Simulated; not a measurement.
Species: Ba3+. Configuration: [Kr] 4d10 5s1 5p6 (not the ground configuration).

All-electron calculation, scalar-relativistic Kohn-Sham, r2SCAN, spin-polarised, spherical densities, finite nucleus; open shells are filled with parallel spins first (spin-orbit coupling, left out, can overturn this in heavy ions); meta-GGA in the generalised Kohn-Sham scheme; Fermi nuclear charge, rms radius 4.8378 fm. Program: a radial shooting solver on a logarithmic mesh with Libxc functionals.

Energy parts (hartree):
part                       energy
total                  -8133.7827
kinetic                 8586.4276
electron-nucleus      -19627.8746
Hartree                 3104.9198
exchange-correlation    -197.2554

Orbitals (lengths in bohr, moments of r in powers of bohr):
| orbital | occ. | eigenvalue (hartree) | <1/r> |
|---|---|---|---|
| 1s up | 1 | -1372.511 | 60.69 |
| 1s down | 1 | -1372.508 | 60.69 |
| 2s up | 1 | -218.4641 | 13.97 |
| 2s down | 1 | -218.4627 | 13.97 |
| 2p up | 3 | -195.8878 | 13.27 |
| 2p down | 3 | -195.8858 | 13.27 |
| 3s up | 1 | -47.16782 | 5.060 |
| 3s down | 1 | -47.16489 | 5.060 |
| 3p up | 3 | -39.88636 | 4.793 |
| 3p down | 3 | -39.88308 | 4.793 |
| 3d up | 5 | -29.32304 | 4.535 |
| 3d down | 5 | -29.31973 | 4.535 |
| 4s up | 1 | -10.15442 | 2.079 |
| 4s down | 1 | -10.14623 | 2.078 |
| 4p up | 3 | -7.79057 | 1.917 |
| 4p down | 3 | -7.78245 | 1.917 |
| 4d up | 5 | -4.34610 | 1.655 |
| 4d down | 5 | -4.33448 | 1.658 |
| 5s up | 1 | -2.20602 | 0.8203 |
| 5s down | 0 | -2.15068 | 0.8137 |
| 5p up | 3 | -1.60688 | 0.7163 |
| 5p down | 3 | -1.56426 | 0.7052 |

The highest occupied level is 5p down at -42.566 eV. The configuration is held as typed, so some empty levels lie below it. The electron density at the nucleus is 3.34e+05 e/bohr^3 (large components only). Spin moment in Bohr magnetons: 1.

Timing: the run behind this needed 0.18 s (wall time) on one thread (processor not recorded).
